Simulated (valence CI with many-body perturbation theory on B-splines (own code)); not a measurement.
Results of a calculation; reference values are marked as such.
## Sensitivity of CI+MBPT for Sm XXX

Level of theory: valence CI with perturbative core correlation (CI+MBPT): five valence electrons over a frozen Dirac-Fock core [Ar] 3d10, a basis of 6 s, 6 p, 5 d, 3 f, 1 g functions for each j, with the one-electron correlation potential Σ1, the two-electron term Σ2, the three-electron term Σ3, Breit, model QED; selected CI, second order for the rest, scaled by the run's own slope (own B-spline code, finite nucleus).

The last digits are not significant, and no measured levels were compared; by estimate large intervals hold to a few tenths of a per cent, small ones and those within an open d or f shell to about a per cent. Among the levels kept, up to 410 cm⁻¹ of a level comes from second order outside the variational space, and about a tenth of that is noise between levels of different J, which matters for small intervals.

The reference run has the lowest level (4s^2 4p1/2^2 4p3/2) J=3/2 and an ionisation energy of 1103.83 eV. Its largest variational space holds 10000 state functions.

Levels are named by their leading jj configuration (3d3/2^4 stands for four electrons in 3d with j = 3/2), which in mixed levels can hold well under half, so a name can repeat and another be missing. Letters in brackets count levels of one name in rising energy.

Changed runs:
A. orbitals per symmetry with explicit Σ2 and valence Breit (the others get mean screening factors) 5 → 7
B. scale of Σ1 1 → 0; scale of Σ2 1 → 0; three-electron term on → off
C. size limit of the variational space 10000 → 6000; scale of Σ1 1 → 0.9
D. size limit of the variational space 10000 → 100; second order for the rest on → off (bad on purpose)

Excitation energies of the reference run in cm⁻¹, and shifts in cm⁻¹:

```tsv
Level	Reference	A	B	C	D
(4s^2 4p1/2 4p3/2^2) J=3/2	255987	-1.8	-2640	-125	+771
(4s^2 4p1/2 4p3/2^2) J=5/2	289339	-2.3	-2031	-127	+1818
(4s^2 4p1/2 4p3/2^2) J=1/2	331417	-3.4	-1173	-128	-1100
(4s^2 4p3/2^3) J=3/2	592406	-4.7	-3876	-255	+141
(4s 4p1/2^2 4p3/2^2) J=5/2	799130	-1.9	-3348	-78	+853
(4s 4p1/2^2 4p3/2^2) J=3/2	866343	-2.7	-603	-1.3	+1902
(4s 4p1/2^2 4p3/2^2) J=1/2	897006	-2.5	-783	-92	-323
(4s^2 4p1/2^2 4d3/2) J=3/2	944097	-2.9	+2126	+5.9	+2667
(4s^2 4p1/2^2 4d5/2) J=5/2	1006600	-3.6	+2832	+41	+4497
(4s 4p1/2 4p3/2^3) J=3/2 [a]	1080000	-4.3	-4833	-183	+1097
(4s 4p1/2 4p3/2^3) J=5/2	1119650	-4.3	-4088	-169	+3347
(4s^2 4p1/2 4p3/2 4d3/2) J=3/2 [a]	1141410	-5.0	-2119	-72	+2230
Ionisation energy (eV)	1103.83	-0.0014	-1.26	-0.14	-0.55
```

Timing: 5 timed runs behind this took 19 to 36 s of wall time each (median 35 s), on one thread of Arm Neoverse V2. The hosts were shared, so the times are rough.
